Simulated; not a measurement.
Born–Oppenheimer molecular dynamics of C2H7BClN (12 atoms, charge 0, multiplicity 1). It starts from a rough guess of a transition structure, not a stationary point.

Theory: UKS B3LYP-D4/6-31G.

```yaml
ensemble: NVE (velocity Verlet)
time_step: 0.5 fs
steps_asked: 150
starting_velocities_drawn_for: 600 K
seed: 70110
```

First frame:

```xyz
12
Properties=species:S:1:pos:R:3
B -0.595 1.039 0.447
N 0.707 -0.150 0.068
C 0.594 -1.550 0.445
C -0.935 1.238 -0.985
H 0.288 0.561 -1.002
Cl -0.638 1.778 1.960
H 1.586 0.232 0.398
H 0.589 -1.689 1.531
H 1.420 -2.127 0.025
H -0.344 -1.940 0.045
H -1.300 2.180 -1.376
H -1.373 0.428 -1.555
```

Problem. How far do the bonds stretch over the last three quarters of this one trajectory? (Pairs bonded in most of those frames.)

Solution. 
```
  bond  mean (Å)  spread (Å)  shortest  longest
 B1–C4     1.420       0.036      1.35     1.49
B1–Cl6     1.874       0.036      1.81     1.93
 N2–C3     1.521       0.027      1.47     1.57
 N2–H5     1.044       0.065      0.94     1.16
 N2–H7     1.033       0.032      0.97     1.12
 C3–H8     1.100       0.049      1.02     1.19
 C3–H9     1.104       0.040      1.04     1.16
C3–H10     1.096       0.022      1.05     1.14
C4–H11     1.092       0.013      1.07     1.11
C4–H12     1.097       0.043      1.03     1.17
```

Pairs bonded in part of these frames only: B1–N2 53 %.

Mean temperature of the second half: 996 K. The conserved energy stayed within 0.59 meV per atom of its start (net change -0.018 meV per atom), so the integration is sound. The kinetic energy rose, since the run started high on the potential surface and went downhill. A run of 0.075 ps of so small a system gives no equilibrium averages. The orbitals were unrestricted but ended closed-shell. Limits of this set-up: no polarisation functions.

Run time: 12 min on 1 thread of Arm Neoverse V2, with other jobs on the host, peak memory 0.2 GiB.
